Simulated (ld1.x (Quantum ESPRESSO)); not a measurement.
**radium RRKJ: all-electron and pseudo phase curves**

ld1.x (Quantum ESPRESSO) 7.5 input, shortened:

```
&input
   title='Ra', zed=88., rel=1, dft='PBE', iswitch=3,
   config='[Rn] 6d0 7s1.75 7p0.25'
 /
 &inputp
   pseudotype=2, tm=.false., lloc=0,
   nlcc=.false.
 /
3
6P  2  1   6.00   0.00  2.45  2.45  0.0
6D  3  2   0.00   0.00  3.90  3.90  0.0
7S  1  0   1.75   0.00  3.40  3.40  0.0
 &test
   configts(1)='6p6 6d0 7s1.75 7p0.25'
 /
```

Occupied shells without a wave of their own: 7p. They enter only through the test configuration that unscreens the potential.

The phase is arctan(r·u′/u) with u = r·R(r), unwrapped; energies in Ry, scanned from -3 to 5 Ry. A pole is an energy at which the radial function vanishes at the test radius. The pseudo phase is shifted by a multiple of π to meet the all-electron one at the reference energy, and phase errors are pseudo minus all-electron; the curves can meet again beyond the range given. Levels narrower than the energy grid can be missing from the lists of poles.

```
channel  radius (bohr)  reference energy (Ry)  poles, all-electron     poles, pseudo  unbroken range about the reference energy with phases within 0.05 rad  phase error 1 Ry above the reference energy (rad)
      s           4.23                  -0.26    -2.58, 0.68, 4.43  0.54, 1.96, 4.90                                                            -2.6 to 0.6                                             -0.070
      p           4.23                  -1.24          -1.20, 1.57       -1.20, 2.27                                                             below -0.3                                             +0.057
      d           4.23                  -0.11           0.29, 3.08        0.30, 3.74                                                              below 0.9                                             +0.041
```

Phases in the s channel:

```
E (Ry)  all-electron   pseudo
 -3.00         1.417   -1.722
 -2.52        -1.716   -1.739
 -2.04        -1.759   -1.764
 -1.56        -1.800   -1.804
 -1.08        -1.880   -1.885
 -0.60        -2.140   -2.147
 -0.12        -3.982   -3.987
  0.36        -4.609   -4.635
  0.84        -4.748   -4.845
  1.32        -4.847   -7.227
  1.80        -5.008   -7.814
  2.28        -5.894   -7.920
  2.76        -7.495   -8.046
  3.24        -7.713   -8.753
  3.72        -7.791  -10.722
  4.20        -7.836  -10.904
  4.68        -7.872  -10.973
```

The calculation behind this needed 2.3 s of wall time on one thread (processor not recorded).
